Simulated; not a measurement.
Results of a calculation; reference values are marked as such.
Species: Bh V. Configuration: [Hg] 5f14 6p5.75 6d3 7s0.25 (fractional occupations, a model configuration). Level of theory: scalar-relativistic Kohn-Sham, PBEsol, spin-polarised, spherical densities, finite nucleus; open shells are filled with parallel spins first (spin-orbit coupling, left out, can overturn this in heavy ions); Fermi nuclear charge, rms radius 5.97 fm (estimated from 0.836 A^(1/3) + 0.57 fm) (a radial shooting solver on a logarithmic mesh with Libxc functionals).

Local quantities along the radius. ELF = 1/(1 + alpha^2) is the electron localisation function; alpha = (tau - tau_W)/tau_unif compares the Pauli kinetic energy density with that of the uniform gas (summed over spins). tau is taken from the large components.

```
   r/bohr * ELF (the largest magnitude, 1, reaches the edge; | marks zero)
0.0008689 |                                                      *
 0.001178 |                                                      *
 0.001596 |                                                      *
  0.00218 |                                                      *
 0.002955 |                                                      *
 0.004005 |                                                     *
 0.005471 |                                                    *
 0.007414 |                                               *
  0.01005 |                                *
  0.01362 |                  *
  0.01861 |                      *
  0.02521 |                                    *
  0.03417 |                                        *
  0.04669 |                            *
  0.06327 |                   *
  0.08575 |                                 *
   0.1171 |                                  *
   0.1588 |                 *
   0.2152 |                                 *
    0.294 |                                  *
   0.3984 |               *
   0.5399 |                                 *
   0.7376 |                              *
   0.9997 |                        *
    1.355 |                            *
    1.851 |                      *
    2.508 |           *
      3.4 |  *
    4.644 *
```

On this mesh the ELF has minima near r = 0.016, 0.063, 0.16, 0.40, 1.00 bohr, which separate the shells, and maxima near 0.034 (0.75), 0.10 (0.70), 0.25 (0.71), 0.63 (0.64), 1.4 (0.53).

Cost: the calculation behind this took 0.49 s on one thread (processor not recorded).
